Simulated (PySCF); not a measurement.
## How methods differ on the fine-structure interval of Fm(87+)

Fm(87+) [Ne] 3s2 3p1 [3p1/2^1, M_J = 1/2] → Fm(87+) [Ne] 3s2 3p1 [3p3/2^1, M_J = 3/2], as a difference of total energies. Calculation: PySCF 2.14, in an uncontracted even-tempered set (17 s from 39 bohr⁻², ratio 2.4; 15 p from 51 bohr⁻², ratio 2.4; 4 d from 160 bohr⁻², ratio 2.6; 4 f from 250 bohr⁻², ratio 2.6); the two-component X2C-1e Hamiltonian. Correlated levels: 1s2 frozen; the 50 highest virtual spinors dropped. "Screened" scales the spin-orbit matrix elements by Boettger's factors to mimic the two-electron term; Breit and QED terms are absent.

| method | fine-structure interval (cm⁻¹) |
| --- | --- |
| GHF (screened spin-orbit) | 13202000 |
| GMP2 (screened spin-orbit) | 13190000 |
| GHF (bare spin-orbit) | 13543000 |
